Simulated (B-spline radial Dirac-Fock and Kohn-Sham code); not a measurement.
Z = 93 (neptunium), transition energy 599 keV. These are calculated numbers from a radial finite-basis atomic code; the model is a Dirac-Hartree-Slater potential of the neutral atom with a Latter tail (no hole, which puts coefficients of high multipoles low close above an edge), finite nucleus with surface currents. Subshells that would emit electrons below 1 keV are left out.

Question: A pure transition shows α(K) = 0.315, L1/L2 = 5.95 and L1/L3 = 33.4. What is its multipolarity?
A. M3
B. E1
C. M2
D. M4
E. E3
F. E4
G. M1
H. E2

Answer: C. For comparison, α(K), L1/L2, L1/L3 are E1 0.00799, 5.66, 11.2; E2 0.0216, 1.02, 4.24; E3 0.0525, 0.522, 3.29; E4 0.117, 0.375, 2.76; M1 0.134, 7.71, 221; M3 0.605, 4.37, 7.80; M4 1.15, 3.41, 3.28.
